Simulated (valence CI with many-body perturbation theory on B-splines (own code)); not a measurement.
# Og XCV: one-electron terms

Computed by relativistic CI+MBPT: six valence electrons over a frozen Dirac-Fock core [Ar], radial functions for each j: 7 s, 7 p, 8 d, 6 f, 4 g, 1 h, with the one-electron correlation potential Σ1 (screened to all orders), the two-electron term Σ2, the three-electron term Σ3, Breit, model QED; selected single and double excitations, second order for the rest, scaled by the run's own slope (own B-spline code, finite nucleus).

The last digits are not significant, and no measured levels were compared; by estimate large intervals hold to a few tenths of a per cent, small ones and those within an open d or f shell to about a per cent. The list stops below the first excitations out of the core. Only levels of the ground parity were solved; by the run's estimate the other parity begins above the list, which can be wrong where configurations are misplaced. The start configuration was taken from a lighter ion of the sequence.

These are the spectroscopic orbitals of the CI (the correlating ones are not listed), shaped by the core and the other valence electrons. h is the expectation value of the core's Dirac-Fock operator, without the valence repulsion; Σ1 is computed up to l = 3 at one energy for each symmetry, that of its lowest orbital but kept below the first core excitation, so for empty shells it is not the orbital's own correlation shift; Breit and QED include the response of the core, and the two lowest orbitals of each symmetry also the frequency dependence of Breit exchange, which makes a step in that column.

```
Orbital  h (hartree)  Σ1 (cm⁻¹)  Breit (cm⁻¹)  QED (cm⁻¹)  ⟨r⟩ (bohr)
  4s1/2      -410.67     -11363        118409       81429      0.1866
  5s1/2      -249.01      -4114         54570       39227      0.3091
  6s1/2      -166.78      -2021         29008       21586      0.4636
  4p1/2      -404.46     -13683        186582       23596      0.1800
  5p1/2      -245.96      -5098         88185       11403      0.3036
  6p1/2      -165.07      -2554         46081        6288      0.4593
  4p3/2      -347.26      -9265         65632       22380      0.2127
  5p3/2      -218.11      -3769         33222       11498      0.3444
  6p3/2      -149.49      -1952         23168        6575      0.5087
  3d3/2      -618.57     -25981        178328       -4831     0.09234
  4d3/2      -338.97     -12825         67686        -161      0.1966
  5d3/2      -214.05      -5200         33907         182      0.3316
  3d5/2      -593.79     -16352         94967        5037     0.09840
  4d5/2      -328.93     -10674         37743        3264      0.2040
  5d5/2      -208.97      -4180         19108        1846      0.3407
  4f5/2      -322.17     -28633         14698       -2596      0.1780
  5f5/2      -205.82     -11119          6744       -1238      0.3164
  4f7/2      -318.24     -17872          4545        -374      0.1815
  5f7/2      -203.74      -7043          2388        -106      0.3206
  5g7/2      -201.96                     1322        -467      0.2833
  5g9/2      -200.88                      216         118      0.2857
```

Among the shells of the start configuration 3d6, Σ1 is largest in size for 3d3/2, where it is 0.019 % of h.

Lowest root of each symmetry, sizes in configuration state functions:

```
J  Parity  Roots  Reference  Variational  Second order  Change by selected CI (cm⁻¹)  Change by second order (cm⁻¹)
0    even      2         26        12962         47191                        -49857                             -7
2    even      2         86        29736        156219                        -43848                           -101
4    even      2         77        29397        187702                        -41530                           -171
```

Cost: the calculation behind this took 64 s of wall time on one thread of Intel Xeon at 2.3 GHz. The host was shared, so the time is rough.
